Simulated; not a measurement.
Er, 68 electrons, occupied as [Kr] 4d10 4f12 5s1 5p6 6s2 7s1 (not the ground configuration). All-electron calculation, scalar-relativistic Kohn-Sham, PBEsol, spin-polarised, spherical densities, point nucleus; open shells are filled with parallel spins first (spin-orbit coupling, left out, can overturn this in heavy ions). Program: a radial shooting solver on a logarithmic mesh with Libxc functionals.

Local quantities along the radius. ELF = 1/(1 + alpha^2) is the electron localisation function; alpha = (tau - tau_W)/tau_unif compares the Pauli kinetic energy density with that of the uniform gas (summed over spins); s = |grad rho|/(2 (3 pi^2)^(1/3) rho^(4/3)) is the reduced gradient; r v_xc is r times the local exchange-correlation potential of spin up (hartree bohr). tau is taken from the large components.

r (bohr)    ELF       alpha       s   r v_xc
0.002013  0.999     0.02781  0.6434  -0.1573
0.002381  0.999     0.02988  0.6138  -0.1761
0.002817  0.999     0.03263  0.5913  -0.1974
0.003332  0.999     0.03632  0.5756  -0.2212
0.003941  0.998     0.04129  0.5661  -0.2476
0.004662  0.998     0.04813  0.5628  -0.2763
0.005515  0.997     0.05769  0.5657  -0.3071
0.006524  0.995     0.07141  0.5750  -0.3394
0.007656  0.992     0.09052  0.5898  -0.3709
0.009057  0.986      0.1208  0.6118  -0.4038
0.01071   0.972      0.1686  0.6401  -0.4351
0.01267   0.943      0.2461  0.6729  -0.4634
0.01499   0.877      0.3741  0.7049  -0.4872
0.01774   0.747      0.5817  0.7243  -0.5059
0.02098   0.559      0.8876  0.7096  -0.5203
0.02482   0.396       1.235  0.6356  -0.5344
0.02936   0.329       1.428  0.5024  -0.5585
0.03445   0.366       1.317  0.3699  -0.6043
0.04075   0.494       1.012  0.2901  -0.6778
0.04821   0.644      0.7429  0.2877  -0.7598
0.05703   0.732      0.6047  0.3387  -0.8311
0.06746   0.731      0.6066  0.4134  -0.8791
0.0798    0.625      0.7744  0.4786  -0.8981
0.0944    0.442       1.123  0.4772  -0.8968
0.1117    0.342       1.388  0.3635  -0.9120
0.1321    0.418       1.179  0.2355  -0.9957
0.155     0.597      0.8212  0.2237   -1.108
0.1834    0.723      0.6197  0.3132   -1.196
0.2169    0.707      0.6440  0.4521   -1.209
0.2566    0.496       1.008  0.5678   -1.143
0.3035    0.258       1.694  0.4730   -1.065
0.3591    0.313       1.482  0.2101   -1.152
0.4248    0.579      0.8530  0.1732   -1.301
0.5025    0.711      0.6368  0.2877   -1.404
0.5944    0.683      0.6816  0.4315   -1.408
0.6975    0.546      0.9115  0.5551   -1.333
0.8251    0.376       1.290  0.6116   -1.232
0.9761    0.324       1.446  0.5689   -1.179
1.155     0.402       1.220  0.5504   -1.167
1.366     0.488       1.023  0.6470   -1.135
1.616     0.459       1.085  0.8381   -1.049
1.911     0.302       1.519   1.058  -0.9186
2.261     0.162       2.276   1.150  -0.7930
2.675     0.160       2.288   1.032  -0.7378
3.139     0.346       1.374   1.016  -0.7429
3.713     0.611      0.7974   1.303  -0.7166
4.392     0.328       1.432   1.821  -0.6252
5.195     0.038       5.062   2.040  -0.4857
6.146     0.055       4.140  0.8124  -0.5721
7.27      0.644      0.7429  0.4419  -0.6927
8.6       0.986      0.1197  0.8421  -0.7550
10.17     0.999     0.02411   1.703  -0.7329
12.03     1.000    0.006555   2.968  -0.5122
14.12     1.000    0.002054   4.904  -0.4233
16.71     1.000   0.0005818   9.116  -0.3660
19.76     1.000   0.0001584   19.42  -0.2484
23.38     1.000  0.00004073   47.47  -0.1286

On this mesh the ELF has minima near r = 0.029, 0.11, 0.30, 0.98, 2.7, 5.2 bohr, which separate the shells, and maxima near 0.057 (0.73), 0.18 (0.72), 0.50 (0.71), 1.4 (0.49), 3.7 (0.61).

Self-consistent cycle (total energy in hartree, residual of the potential): 1: -13077.70216, 4e+00; 2: -13079.84169, 2e+00; 3: -13080.18648, 7e-01; 4: -13080.18250, 3e-01; 5: -13080.18533, 2e-01; 6: -13080.18911, 1e-01; 7: -13080.19398, 7e-03; 8: -13080.19397, 6e-03; 9: -13080.19398, 1e-03; 10: -13080.19398, 4e-04; 11: -13080.19398, 2e-05; 12: -13080.19398, 2e-05; 13: -13080.19398, 3e-07; 14: -13080.19398, 5e-08; 15: -13080.19398, 3e-08; 16: -13080.19398, 4e-09.

Run time: the run behind this took 0.44 s of wall time on one thread (processor not recorded).
